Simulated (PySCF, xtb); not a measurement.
Si(F)(Cl)2(OMe) (CH3Cl2FOSi), SMILES CO[Si](F)(Cl)Cl. The values are those of a single conformer.

Harmonic wavenumbers (cm⁻¹) from GFN2-xTB in xtb at its own minimum, in rising order: 58, 88, 110, 132, 178, 210, 260, 309, 465, 602, 769, 829, 1122, 1129, 1167, 1407, 1466, 1469, 2981, 2987, 3011.

Q: What does PBE-D3(BJ)/def2-SVP in PySCF give at its own minimum? (An estimate is asked for; the answer gives what the named calculation found.)

A: 55, 93, 129, 160, 215, 254, 300, 331, 487, 642, 791, 912, 1118, 1133, 1171, 1420, 1422, 1426, 2949, 3033, 3070. Paired by order, the mean absolute difference is 29 cm⁻¹ and the zero-point energies are 29.7 and 30.2 kcal/mol.
